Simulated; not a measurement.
Basis sets compared for cis-NiCl2(SeMe2)2 (C4H12Cl2NiSe2). Charge 0, multiplicity 1. Geometry PBE-D4/def2-SVP. The program on 2 threads of AMD EPYC 7R13 on a shared host and a share (18 GiB) of an NVIDIA H100 80GB HBM3; times are rough, and most runs start from earlier orbitals.

```xyz
21

Ni    0.051   -0.240   -0.785
Cl    1.516   -1.351   -1.975
Cl   -1.226   -0.033   -2.553
Se   -1.461    0.973    0.486
C    -3.189    0.130    0.100
C    -1.747    2.585   -0.597
H    -3.224   -0.040   -0.994
H    -3.998    0.793    0.462
H    -3.207   -0.831    0.647
H    -1.898    2.244   -1.640
H    -2.613    3.140   -0.191
H    -0.827    3.194   -0.516
Se    1.358   -0.484    1.114
C     3.150    0.063    0.530
C     1.710   -2.414    1.155
H     3.318   -0.406   -0.459
H     3.885   -0.256    1.292
H     3.138    1.165    0.445
H     1.996   -2.707    0.126
H     2.503   -2.618    1.900
H     0.766   -2.906    1.454
```

Single mean-field runs in def2-TZVP are fitted with def2-universal-jkfit. The restricted singlet is unstable towards broken spin symmetry in Hartree–Fock (as tested in another run); at PBE-D4/def2-SVP, PBE-D4/def2-TZVP, PBE0-D4/def2-SVP, PBE0-D4/def2-TZVP this wasn't settled. At PBE0-D4/def2-TZVP a triplet of charge 0 lies 0.82 eV below the restricted singlet, each at its own geometry.

| level | functions | energy (Eh) | HOMO (eV) | LUMO (eV) | wall time |
| --- | --- | --- | --- | --- | --- |
| PBE-D4/def2-SVP | 247 | -7388.8716 | -4.46 | -3.06 | 2.1 s |
| PBE0-D4/def2-SVP | 247 | -7389.1088 | -6.40 | -1.84 | 2.6 s |

Q: Estimate the rows for PBE-D4/def2-TZVP (with forces), PBE0-D4/def2-TZVP.

A: 
```tsv
level	functions	energy (Eh)	HOMO (eV)	LUMO (eV)	wall time
PBE-D4/def2-TZVP (with forces)	411	-7390.1866	-4.89	-3.35	2.7 s
PBE0-D4/def2-TZVP	411	-7390.4040	-6.64	-2.19	2.1 s
```
